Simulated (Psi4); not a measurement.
C₅H₉O, doublet, geometry from GFN2-xTB.

Psi4 was given this input:
```
memory 2 GB

molecule mol {
0 2
  C    -1.431372    1.511145    0.665828
  C    -0.610080    0.255419    0.387918
  C    -1.370773   -0.700461   -0.524387
  C     0.737650    0.653446   -0.251114
  C     1.724873   -0.440510   -0.359194
  O     1.739028   -1.571627    0.014511
  H    -2.381474    1.244442    1.123068
  H    -0.903634    2.180625    1.341712
  H    -1.635809    2.045035   -0.260172
  H    -0.399692   -0.252468    1.334935
  H    -1.595130   -0.222319   -1.476364
  H    -2.308112   -1.000342   -0.061604
  H    -0.783910   -1.595347   -0.715354
  H     1.218104    1.440741    0.336921
  H     0.575648    1.058415   -1.253540
}

set basis sto-3g
set reference uks
set scf_type pk
set puream true
set d_convergence 1e-8
set dft_radial_points 99
set dft_spherical_points 590

energy('revpbe')
print_variables()
```

### Question
Estimate the <S^2> that REVPBE/STO-3G (Psi4 1.11) returns for this input.

### Answer
0.751

### Question
What number of basis functions does REVPBE/STO-3G give?

### Answer
39

### Question
Predict the nuclear repulsion energy from REVPBE/STO-3G.

### Answer
231.6046 Eh

### Question
What is the computed dipole moment (REVPBE/STO-3G)?

### Answer
1.57 D

### Question
Predict the total energy from REVPBE/STO-3G.

### Answer
-7283.2686 eV

These values belong to the state on which the SCF converged, which isn't shown to be the lowest.
